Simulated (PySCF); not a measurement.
The PySCF input:
```python
from pyscf import gto, scf, mp

mol = gto.M(
    atom='''
S    -0.036100    0.612300   -0.000000
H    -0.937100   -0.362400   -0.000000
H     0.973200   -0.249900    0.000000
''',
    basis='6-31g**',
    charge=0,
    spin=2,
    verbose=4,
)

mf = scf.UHF(mol)
mf.kernel()

pt = mp.MP2(mf, frozen=5)
pt.kernel()
print('E(MP2) = %.10f' % pt.e_tot)
```

### Question
Give the SCF-reference Mulliken (on the basis functions themselves) charges in atom order at the level PySCF with MP2/6-31G**.

### Answer
S1 0.20, H2 -0.10, H3 -0.10

### Question
Predict the nuclear repulsion energy at this geometry (it depends on neither method nor basis).

### Answer
13.0337 Eh

### Question
Estimate the total energy that MP2/6-31G** returns for this input.

### Answer
-398.584153 Ha

The input sets a triplet (`spin=2`), which is an excited state of H2S: the ground state is a singlet. The charges and total energy belong to the triplet on which the SCF converged, which isn't shown to be the lowest triplet.
